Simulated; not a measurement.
## Redistribution: Si(CH3)3Cl + Si3H8O2 → Si(CH3)2(SiH3)Cl + CH8O2Si2

Species: Si(CH3)3Cl (chlorotrimethylsilane), singlet; Si3H8O2 `O[SiH]([SiH3])O[SiH3]`, singlet; Si(CH3)2(SiH3)Cl, singlet; CH8O2Si2 `C[SiH](O)O[SiH3]`, singlet. The partners trade CH3 for SiH3; both sit on Si, so the bond types are kept.

Shapes, held fixed at every level: PBE0-D4/def2-TZVP. Flexible molecules stand in one conformer, not always the lowest. Programs: an electronic-structure code. Electronic energies: no zero-point or thermal term.

```json
{"level": "HF/def2-TZVPP", "kind": "Hartree–Fock", "ΔE (kJ/mol)": "-14.7", "less CCSD(T)/CBS estimate": "-1.7"}
{"level": "r2SCAN-D4/def2-TZVPP", "kind": "meta-GGA", "ΔE (kJ/mol)": "-12.8", "less CCSD(T)/CBS estimate": "+0.2"}
{"level": "B3LYP-D4/def2-TZVPP", "kind": "global hybrid", "ΔE (kJ/mol)": "-12.6", "less CCSD(T)/CBS estimate": "+0.4"}
{"level": "wB97M-V/def2-TZVPP", "kind": "range-separated hybrid", "ΔE (kJ/mol)": "-12.7", "less CCSD(T)/CBS estimate": "+0.3"}
{"level": "wB97X-V/def2-TZVPP", "kind": "range-separated hybrid", "ΔE (kJ/mol)": "-12.2", "less CCSD(T)/CBS estimate": "+0.8"}
{"level": "B2PLYP/def2-TZVPP", "kind": "double hybrid", "ΔE (kJ/mol)": "-13.3", "less CCSD(T)/CBS estimate": "-0.3"}
{"level": "CCSD(T)/def2-TZVPP", "kind": "coupled cluster or CI", "ΔE (kJ/mol)": "-13.2", "less CCSD(T)/CBS estimate": "-0.2"}
{"level": "CCSD(T)/CBS estimate", "kind": "coupled cluster or CI", "ΔE (kJ/mol)": "-13.0", "less CCSD(T)/CBS estimate": "0.0"}
```

The highest level, CCSD(T)/CBS estimate, gives ΔE = -13.0 kJ/mol; the levels span -14.7 to -12.2. The column of differences is taken from that level and isn't an error. No measured value is set beside it here. The CBS estimate extrapolates MP2 from def2-TZVPP and def2-QZVPP and adds CCSD(T) − MP2 in the triple-zeta set, cores frozen.

Run times: 26 of the runs behind this (inputs of 13 to 14 atoms) needed 3.5 s to 16 min of wall time each (median 8 s), on 2 to 4 threads of AMD EPYC 7R13 or Arm Neoverse V1 (where recorded), plus one NVIDIA H100 GPU for 14 of the runs. Some hosts and some GPUs were shared with other jobs. The program was a development build.
